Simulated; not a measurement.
Values are calculated unless marked as measured or tabulated.
All-electron atom: Db I in [Rn] 5f13 6d3 7s2 7p1 (not the ground configuration).

Code: a radial shooting solver on a logarithmic mesh with Libxc functionals. Model: scalar-relativistic Kohn-Sham, r2SCAN, spin-unpolarised, spherical densities, finite nucleus; meta-GGA in the generalised Kohn-Sham scheme; Fermi nuclear charge, rms radius 5.96 fm (estimated from 0.836 A^(1/3) + 0.57 fm).

Energy parts (eV):
part                       energy
total                 -1073546.81
kinetic                1351355.23
electron-nucleus      -2798043.27
Hartree                 389537.89
exchange-correlation    -16396.67

Orbitals (lengths in bohr, moments of r in powers of bohr):
1s: occ. 2; eigenvalue (eV) -161805.3; <1/r> 159.7
2s: occ. 2; eigenvalue (eV) -31984.11; <1/r> 37.75
2p: occ. 6; eigenvalue (eV) -25066.24; <1/r> 28.73
3s: occ. 2; eigenvalue (eV) -8433.094; <1/r> 13.68
3p: occ. 6; eigenvalue (eV) -6562.467; <1/r> 11.21
3d: occ. 10; eigenvalue (eV) -5262.291; <1/r> 10.19
4s: occ. 2; eigenvalue (eV) -2329.708; <1/r> 5.989
4p: occ. 6; eigenvalue (eV) -1721.073; <1/r> 5.047
4d: occ. 10; eigenvalue (eV) -1223.143; <1/r> 4.535
4f: occ. 14; eigenvalue (eV) -737.0644; <1/r> 4.186
5s: occ. 2; eigenvalue (eV) -567.3493; <1/r> 2.787
5p: occ. 6; eigenvalue (eV) -370.3029; <1/r> 2.340
5d: occ. 10; eigenvalue (eV) -194.6517; <1/r> 1.985
6s: occ. 2; eigenvalue (eV) -92.8787; <1/r> 1.219
6p: occ. 6; eigenvalue (eV) -43.9894; <1/r> 0.9405
5f: occ. 13; eigenvalue (eV) -32.7634; <1/r> 1.493
7s: occ. 2; eigenvalue (eV) -8.6569; <1/r> 0.4286
6d: occ. 3; eigenvalue (eV) -6.2149; <1/r> 0.5826
7p: occ. 1; eigenvalue (eV) -2.0912; <1/r> 0.2766

The highest occupied level is 7p at -2.091 eV. The density falls to 0.001 e/bohr^3 at r = 5.11 bohr.

Timing: the calculation behind this took 0.14 s of wall time on one thread (processor not recorded).
